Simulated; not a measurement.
Program: an electronic-structure code.

The input (input.yaml):

```yaml
crystal:
  lattice:
    - [7.53, 0.0, 0.0]
    - [-3.765, 6.521171, 0.0]
    - [0.0, 0.0, 12.0]
  atoms:
    - { symbol: B, position: [0.0094857, 0.00856908, 0.078457] }
    - { symbol: "N", position: [0.23162523, 0.1200205, 0.07898864] }
    - { symbol: B, position: [0.00959708, 0.34201019, 0.07939993] }
    - { symbol: "N", position: [0.23157898, 0.45323699, 0.07709017] }
    - { symbol: B, position: [0.00930543, 0.67547894, 0.08002729] }
    - { symbol: "N", position: [0.23162142, 0.78644725, 0.08095575] }
    - { symbol: B, position: [0.3393582, 0.00739712, 0.08856534] }
    - { symbol: "N", position: [0.56502108, 0.11979064, 0.10103768] }
    - { symbol: B, position: [0.34262595, 0.34215109, 0.07847475] }
    - { symbol: "N", position: [0.56477661, 0.45318852, 0.07872901] }
    - { symbol: B, position: [0.34275362, 0.67521769, 0.07943568] }
    - { symbol: "N", position: [0.5649114, 0.786016, 0.07918192] }
    - { symbol: B, position: [0.67820143, 0.00671245, 0.08936431] }
    - { symbol: "N", position: [0.89884006, 0.11991019, 0.07887421] }
    - { symbol: B, position: [0.67733078, 0.34542741, 0.08833269] }
    - { symbol: "N", position: [0.89828451, 0.45310569, 0.08111454] }
    - { symbol: B, position: [0.67624234, 0.67533879, 0.07846212] }
    - { symbol: "N", position: [0.89837758, 0.78641784, 0.07946474] }
    - { symbol: Si, position: [0.58703712, 0.09866485, 0.28734393] }
    - { symbol: H, position: [0.35702946, 0.02564455, 0.29236922] }
    - { symbol: H, position: [0.64771242, 0.32560372, 0.29283048] }
basis:
  ecutwfc: 420.0
kpoints:
  mp_grid: { grid: [2, 2, 1] }
hamiltonian:
  xc: pbe
  pseudopotentials: { kind: paw, paw: { folder: soft_1 } }
scf:
  occupations: { method: gaussian, width: 0.02 }
  lower_state_search: "off"
  max_iter: 89
neb:
  images: 7
  f_tol: 0.05
  initial_path: idpp
  max_iterations: 8
  final_atoms:
    - { symbol: B, position: [0.0094857, 0.00856908, 0.078457] }
    - { symbol: "N", position: [0.23162523, 0.1200205, 0.07898864] }
    - { symbol: B, position: [0.00959708, 0.34201019, 0.07939993] }
    - { symbol: "N", position: [0.23157898, 0.45323699, 0.07709017] }
    - { symbol: B, position: [0.00930543, 0.67547894, 0.08002729] }
    - { symbol: "N", position: [0.23162142, 0.78644725, 0.08095575] }
    - { symbol: B, position: [0.3393582, 0.00739712, 0.08856534] }
    - { symbol: "N", position: [0.56502108, 0.11979064, 0.10103768] }
    - { symbol: B, position: [0.34262595, 0.34215109, 0.07847475] }
    - { symbol: "N", position: [0.56477661, 0.45318852, 0.07872901] }
    - { symbol: B, position: [0.34275362, 0.67521769, 0.07943568] }
    - { symbol: "N", position: [0.5649114, 0.786016, 0.07918192] }
    - { symbol: B, position: [0.67820143, 0.00671245, 0.08936431] }
    - { symbol: "N", position: [0.89884006, 0.11991019, 0.07887421] }
    - { symbol: B, position: [0.67733078, 0.34542741, 0.08833269] }
    - { symbol: "N", position: [0.89828451, 0.45310569, 0.08111454] }
    - { symbol: B, position: [0.67624234, 0.67533879, 0.07846212] }
    - { symbol: "N", position: [0.89837758, 0.78641784, 0.07946474] }
    - { symbol: Si, position: [0.58703712, 0.09866485, 0.28734393] }
    - { symbol: H, position: [0.35702946, 0.02564455, 0.29236922] }
    - { symbol: H, position: [0.64771242, 0.32560372, 0.29283048] }
  order_check: true
```

Command:

```bash
$ dft run input.yaml --threads 1 --pin off --max-ram 3072MiB --backend cpu --events-out ev --progress --plain --runs-dir out
```

Question: Does this input run?

Answer: The program refused the input.

```
Error: invalid value for `neb.final_atoms`: is identical to crystal.atoms — the two endpoints must differ for a path to exist
```

Cost: the PBE path search behind this (21 atoms in its input) lasted 0.02 s of wall time on one thread of Arm Neoverse V2. The host was shared with other jobs. The program was a development build.
